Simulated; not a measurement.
Reactions of C$_{2}$H$_{6}$FOY, SMILES `C[O][Y]([CH3])[F]`.

Program: an electronic-structure code. Geometries: PBE0-D4/def2-TZVP. ΔE: electronic, gas phase. CBS: MP2 limit from def2 TZ/QZ plus the TZ coupled-cluster correction, frozen cores. This one scheme is used for every species. DFT in def2-TZVPP. Triplets are unrestricted, without spin–orbit coupling. def2 core potentials past Kr. For Y outer-core shells are correlated without core-valence functions, which leaves a few kJ/mol of doubt a bond. Each species was taken in one conformer, which may not be the lowest.

```
                                                                               reaction  ωB97X-V (eV)  ωB97M-V (eV)  B2PLYP (eV)  CCSD(T)/CBS(def2) (eV)
        `C[O][Y]([CH3])[F]` + `C[B](C)[AlH2]` → `[CH3][Y]([CH3])[F]` + `CO[B](C)[AlH2]`          0.71          0.66         0.71                    0.69
                 `C[O][Y]([CH3])[F]` + `O[SiH2]CS` → `CO[SiH2]CS` + `[CH3][Y]([OH])[F]`          0.02          0.03         0.06                    0.03
                                 `C[O][Y]([CH3])[F]` + H–F → `[CH3][Y]([F])[F]` + CH₃OH         -0.58         -0.56        -0.53                   -0.49
          `C[O][Y]([CH3])[F]` + `OB(Cl)O[SiH3]` → `[CH3][Y]([F])[Cl]` + `COB(O)O[SiH3]`         -0.87         -0.88        -0.83                   -0.89
`C[O][Y]([CH3])[F]` + `CO[SiH2][AlH][CH3]` → `C[O][Y]([CH3])[O]C` + `[CH3][AlH][SiH2]F`          0.15          0.14         0.07                    0.10
                               `C[O][Y]([CH3])[F]` + CH₄ → `[CH3][Y]([CH3])[F]` + CH₃OH          2.22          2.18         2.27                    2.19
                               `C[O][Y]([CH3])[F]` + CH₃OH → `C[O][Y]([CH3])[O]C` + H–F          0.61          0.59         0.56                    0.51
                                `C[O][Y]([CH3])[F]` + HCl → `[CH3][Y]([F])[Cl]` + CH₃OH         -0.56         -0.56        -0.52                   -0.56
                          `C[O][Y]([CH3])[F]` → `[CH2]` (triplet) + `[CH3][Y]([OH])[F]`          4.10          3.99         3.91                    3.94
                                `C[O][Y]([CH3])[F]` + H₂O → `[CH3][Y]([OH])[F]` + CH₃OH          0.02          0.02         0.04                    0.06
```

Largest T1 diagnostic: 0.015, for `[CH3][Y]([F])[F]`.

Wall-clock times of runs on species here (2 to 15 atoms): PBE0-D4/def2-TZVPP single point (20 runs), 0.15 to 5.5 s each on 2 to 4 threads, plus one NVIDIA H100 GPU for 2 of the runs; wB97X-V/def2-TZVPP single point (20 runs), 0.4 to 13 s each on 2 to 4 threads, plus one NVIDIA H100 GPU for 2 of the runs; PBE0-D4/def2-TZVP relaxation (20 runs), 0.65 to 81 s each on 2 to 4 threads, plus one NVIDIA H100 GPU for 2 of the runs; PBE0-D4/def2-TZVP vibrational analysis (16 runs), 0.8 s to 3.7 min each on 2 to 4 threads. They ran on various AMD EPYC, Arm Neoverse and Intel Xeon processors (where recorded). Some hosts and some GPUs were shared, and the program was a development build.
